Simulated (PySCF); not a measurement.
Electron correlation in Nb (niobium, neutral)

[Kr] 4d3 5s1 6s1, high-spin 6F determinant (an excited configuration). Calculation: PySCF 2.14, in aug-cc-pVTZ-DK (9s8p6d3f2g, 102 functions); scalar relativity by spin-free X2C-1e. Frozen: [Kr]; 5 electrons correlated.

| level | correlation energy (mhartree) |
| --- | --- |
| CCSD | -39.26 |
| (T) | -0.82 |
| CCSD(T) | -40.08 |

Diagnostics: T1 = 0.018, D1 = 0.0547, largest double amplitude 0.049.

The outer electron is Rydberg-like, and this basis confines it to a smaller radius and binds it less than a complete one would.

Cost of the coupled-cluster step: about 30 core-seconds, for 5 correlated electrons.

Iterations:

```
CC2 = 0
CCSD nocc = (np.int64(5), np.int64(0)), nmo = (84, 84)
frozen orbitals [[0, 1, 2, 3, 4, 5, 6, 7, 8, 9, 10, 11, 12, 13, 14, 15, 16, 17], [0, 1, 2, 3, 4, 5, 6, 7, 8, 9, 10, 11, 12, 13, 14, 15, 16, 17]]
max_cycle = 100
direct = 0
conv_tol = 1e-08
conv_tol_normt = 1e-06
diis_space = 8
diis_start_cycle = 0
Init t2, MP2 energy = -0.0314076088016877
Init E_corr(UCCSD) = -0.0314076088020632
cycle = 1  E_corr(UCCSD) = -0.0370111098787707  dE = -0.00560350108  norm(t1,t2) = 0.0412909
cycle = 2  E_corr(UCCSD) = -0.0383523144537484  dE = -0.00134120457  norm(t1,t2) = 0.021258
cycle = 3  E_corr(UCCSD) = -0.0393672739637094  dE = -0.00101495951  norm(t1,t2) = 0.0124195
cycle = 4  E_corr(UCCSD) = -0.0392583147048917  dE = 0.000108959259  norm(t1,t2) = 0.00297918
cycle = 5  E_corr(UCCSD) = -0.0392292192921367  dE = 2.90954128e-05  norm(t1,t2) = 0.0148648
cycle = 6  E_corr(UCCSD) = -0.0392565650098729  dE = -2.73457177e-05  norm(t1,t2) = 0.00148751
cycle = 7  E_corr(UCCSD) = -0.0392480104468621  dE = 8.55456301e-06  norm(t1,t2) = 0.000833987
cycle = 8  E_corr(UCCSD) = -0.0392539657414658  dE = -5.9552946e-06  norm(t1,t2) = 0.000395947
cycle = 9  E_corr(UCCSD) = -0.0392613164697592  dE = -7.35072829e-06  norm(t1,t2) = 0.000944205
cycle = 10  E_corr(UCCSD) = -0.039257511641524  dE = 3.80482824e-06  norm(t1,t2) = 0.000108947
cycle = 11  E_corr(UCCSD) = -0.0392575105965875  dE = 1.04493653e-09  norm(t1,t2) = 3.0969e-05
cycle = 12  E_corr(UCCSD) = -0.0392575851167444  dE = -7.4520157e-08  norm(t1,t2) = 1.65408e-05
cycle = 13  E_corr(UCCSD) = -0.0392574949460014  dE = 9.0170743e-08  norm(t1,t2) = 2.30421e-05
cycle = 14  E_corr(UCCSD) = -0.0392575564865981  dE = -6.15405967e-08  norm(t1,t2) = 5.06179e-05
cycle = 15  E_corr(UCCSD) = -0.0392574503596954  dE = 1.06126903e-07  norm(t1,t2) = 1.71462e-05
cycle = 16  E_corr(UCCSD) = -0.0392575020548968  dE = -5.16952014e-08  norm(t1,t2) = 1.49843e-05
cycle = 17  E_corr(UCCSD) = -0.0392575228780245  dE = -2.08231277e-08  norm(t1,t2) = 1.13913e-05
cycle = 18  E_corr(UCCSD) = -0.0392575749470699  dE = -5.20690454e-08  norm(t1,t2) = 1.23433e-05
cycle = 19  E_corr(UCCSD) = -0.0392576009894575  dE = -2.60423876e-08  norm(t1,t2) = 8.82127e-06
cycle = 20  E_corr(UCCSD) = -0.0392576090755717  dE = -8.08611416e-09  norm(t1,t2) = 7.83422e-06
cycle = 21  E_corr(UCCSD) = -0.0392576253220227  dE = -1.6246451e-08  norm(t1,t2) = 7.81801e-06
cycle = 22  E_corr(UCCSD) = -0.0392575736604262  dE = 5.16615964e-08  norm(t1,t2) = 8.85043e-06
cycle = 23  E_corr(UCCSD) = -0.0392576038009772  dE = -3.01405509e-08  norm(t1,t2) = 1.79156e-05
cycle = 24  E_corr(UCCSD) = -0.0392576176013721  dE = -1.3800395e-08  norm(t1,t2) = 7.14128e-06
cycle = 25  E_corr(UCCSD) = -0.0392575525449256  dE = 6.50564465e-08  norm(t1,t2) = 8.47163e-06
cycle = 26  E_corr(UCCSD) = -0.0392576019367149  dE = -4.93917893e-08  norm(t1,t2) = 1.08695e-05
cycle = 27  E_corr(UCCSD) = -0.0392575579411938  dE = 4.39955211e-08  norm(t1,t2) = 3.6637e-06
cycle = 28  E_corr(UCCSD) = -0.0392575699101408  dE = -1.1968947e-08  norm(t1,t2) = 7.33018e-06
cycle = 29  E_corr(UCCSD) = -0.0392575324353937  dE = 3.74747471e-08  norm(t1,t2) = 3.26372e-06
cycle = 30  E_corr(UCCSD) = -0.0392575185701677  dE = 1.3865226e-08  norm(t1,t2) = 2.23651e-06
cycle = 31  E_corr(UCCSD) = -0.0392575190223003  dE = -4.52132644e-10  norm(t1,t2) = 3.83094e-07
UCCSD converged
E(UCCSD) = -3817.0286708405  E_corr = -0.03925751902230035
UCCSD(T) correction = -0.000823283208743936
```
